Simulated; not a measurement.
Basis-set series for C$_{4}$H$_{12}$Ge (`C[CH2][GeH2][CH2]C`). The species carries charge 0 and has multiplicity 1. All single points use the PBE0-D4/def2-TZVP geometry. It is one conformer, not always the lowest.

```tsv
functional	basis	functions	energy (Eh)	HOMO (eV)	LUMO (eV)
PBE0-D4	def2-SVP	148	-2235.82497	-7.81	1.39
PBE0-D4	def2-QZVPP	677	-2236.31354	-7.81	0.54
ωB97M-V	def2-SVP	148	-2236.03969	-9.99	3.05
ωB97M-V	def2-QZVPP	677	-2236.53926	-10.00	1.76
```

Give the rows for def2-TZVPP. (An estimate is asked.)

The program gave:
| functional | basis | functions | energy (Eh) | HOMO (eV) | LUMO (eV) |
| --- | --- | --- | --- | --- | --- |
| PBE0-D4 | def2-TZVPP | 340 | -2236.25956 | -7.81 | 0.88 |
| ωB97M-V | def2-TZVPP | 340 | -2236.48630 | -10.00 | 2.35 |

Positive LUMOs are unbound and depend on the basis. Scalar relativity is left out up to krypton.

Wall times of runs on this molecule (17 atoms): PBE0-D4/def2-SVP single point, 2.2 s; PBE0-D4/def2-TZVP relaxation, 53 s. They ran on 4 threads of Arm Neoverse V2. The hosts were shared, so the times are rough. The program was a development build.
